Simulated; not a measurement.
Values are calculated unless marked as measured or tabulated.
Species: Ds I. Configuration: [Rn] 5f14 6d9 7s1 (a chosen configuration; the ground configuration is not known). Code: a radial shooting solver on a logarithmic mesh with Libxc functionals. Model: scalar-relativistic Kohn-Sham, PBEsol, spin-polarised, spherical densities, finite nucleus; open shells are filled with parallel spins first (spin-orbit coupling, left out, can overturn this in heavy ions); Fermi nuclear charge, rms radius 6.05 fm (estimated from 0.836 A^(1/3) + 0.57 fm); hard spherical wall at 2 bohr.

Radial electron density D(r) = 4 pi r^2 rho(r):

```
   r/bohr * D(r) (the largest magnitude, 229, reaches the edge; | marks zero)
 0.001017 |              *
 0.001324 |                  *
 0.001724 |                       *
 0.002263 |                            *
 0.002947 |                                  *
 0.003838 |                                      *
 0.004997 |                                        *
 0.006559 |                                        *
 0.008541 |                                     *
  0.01112 |                                  *
   0.0146 |                                  *
  0.01901 |                                        *
  0.02475 |                                                 *
  0.03223 |                                                      *
   0.0423 |                                                 *
  0.05509 |                                           *
  0.07173 |                                               *
   0.0934 |                                                      *
   0.1226 |                                            *
   0.1596 |                                    *
   0.2079 |                                         *
   0.2707 |                                  *
   0.3553 |                  *
   0.4626 |                *
   0.6024 |               *
   0.7907 |         *
     1.03 |       *
    1.341 |     *
    1.746 |*
```

D(r) has 5 maxima, at r = 0.00555, 0.0320, 0.0927, 0.218, 0.501 bohr, and minima at 0.0126, 0.0569, 0.158, 0.417 bohr, inside which lie 1.78, 10.54, 30.21, 62.72 electrons.

Timing: the run behind this took 0.56 s (wall time) on one thread (processor not recorded).
